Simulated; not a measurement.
Values are calculated unless marked as measured or tabulated.
Au III, 77 electrons, occupied as [Xe] 4f14 5d9 (the NIST ground configuration).

Code: a radial shooting solver on a logarithmic mesh with Libxc functionals. Model: scalar-relativistic Kohn-Sham, LDA (Slater exchange, Perdew-Wang correlation), spin-unpolarised, spherical densities, finite nucleus; Fermi nuclear charge, rms radius 5.4371 fm.

Energy parts (hartree):
| part | energy |
|---|---|
| total | -18995.9808 |
| kinetic | 21236.3121 |
| electron-nucleus | -47204.2166 |
| Hartree | 7323.0092 |
| exchange-correlation | -351.0854 |

Orbitals (lengths in bohr, moments of r in powers of bohr; <r^-3> diverges for s and p1/2):
orbital  occ.  eigenvalue (hartree)  <r^-3>      <r>   <1/r>
1s          2             -2965.614       -  0.01688   95.62
2s          2             -524.0031       -  0.07118   22.43
2p          6             -453.4667   25460  0.06426   19.97
3s          2             -124.2798       -   0.1840   8.313
3p          6             -103.8100    5821   0.1852   7.589
3d         10             -81.85659   723.8   0.1677   7.144
4s          2             -27.57546       -   0.4074   3.566
4p          6             -20.85763    1404   0.4339   3.220
4d         10             -12.77666   152.5   0.4586   2.886
5s          2              -4.79144       -   0.9250   1.465
4f         14              -3.79886   29.41   0.4986   2.463
5p          6              -2.99945   240.4    1.068   1.245
5d          9              -1.01537   14.62    1.498  0.8740

The highest occupied level is 5d at -27.630 eV. The electron density at the nucleus is 2.292e+06 e/bohr^3 (large components only). Summed over all electrons, <r^2> = 42.29 bohr^2, which gives a Langevin (diamagnetic) susceptibility term of -33.5 x 10^-6 cm^3/mol. For comparison, the ionisation energy in NIST's Atomic Spectra Database is 30 eV (theoretical). In exact Kohn-Sham theory the highest level is minus the ionisation energy, but local and semilocal functionals leave it too shallow, through self-interaction and a potential that decays too fast; potentials with the right tail come closer.

Beside tabulated values, note that spin-unpolarised runs miss the spin-polarisation part of the exchange energy of open shells.

Time and hardware: the run behind this took 0.19 s of wall time on one thread of Arm Neoverse N1. The host was shared with other jobs, which can slow a run.
